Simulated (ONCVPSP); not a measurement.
# Pseudopotential generation for La: ONCV, PBE, scalar-relativistic.

ONCVPSP 4.0.1 was run on this input:

```
# ATOM AND REFERENCE CONFIGURATION
# atsym  z   nc   nv     iexc    psfile
  La 57.00    9    4        4      upf
#
#   n    l    f
    1    0    2.00
    2    0    2.00
    2    1    6.00
    3    0    2.00
    3    1    6.00
    3    2   10.00
    4    0    2.00
    4    1    6.00
    4    2   10.00
    4    3    1.00
    5    0    2.00
    5    1    6.00
    6    0    2.00
#
# PSEUDOPOTENTIAL AND OPTIMIZATION
# lmax
    3
#
#   l,   rc,      ep,       ncon, nbas, qcut
    0    2.05    0.00    4    7    7.30
    1    2.20    0.00    3    6    4.90
    2    1.55    0.03    4    9    5.20
    3    1.55    0.00    5    9   11.20
#
# LOCAL POTENTIAL
# lloc, lpopt,  rc(5),   dvloc0
    2    5    1.55    0.00
#
# VANDERBILT-KLEINMAN-BYLANDER PROJECTORs
# l, nproj, debl
    0    2    1.20
    1    1    3.10
    2    0    1.50
    3    2    3.10
#
# MODEL CORE CHARGE
# icmod, fcfact, rcfact
    1    0.25    0.00
#
# LOG DERIVATIVE ANALYSIS
# epsh1, epsh2, depsh
   -3.00    5.00    0.02
#
# OUTPUT GRID
# rlmax, drl
    6.00    0.01
#
# TEST CONFIGURATIONS
# ncnf
    4
# nvcnf
#   n    l    f
    5
    4    3    0.00
    5    0    2.00
    5    1    6.00
    6    0    2.00
    5    2    1.00
#
    5
    4    3    0.00
    5    0    2.00
    5    1    6.00
    6    0    1.00
    5    2    1.00
#
    5
    4    3    0.00
    5    0    2.00
    5    1    6.00
    6    0    0.00
    5    2    1.00
#
    4
    4    3    1.00
    5    0    2.00
    5    1    6.00
    6    0    1.00
#
```

Command:

```bash
oncvpsp.x < La.dat > La.out
```

Output (shortened: citation, most of the input echo, consistency checks and plot data are left out):

```
ONCVPSP  (Optimized Norm-Conservinng Vanderbilt PSeudopotential)
scalar-relativistic version 4.0.1

sratom123: lschfb convergence ERROR n,l,iter=   4   3   4
```

The run stopped because the all-electron bound-state solver failed for one shell.

The run took about 0.06 s on one core of a shared server CPU.
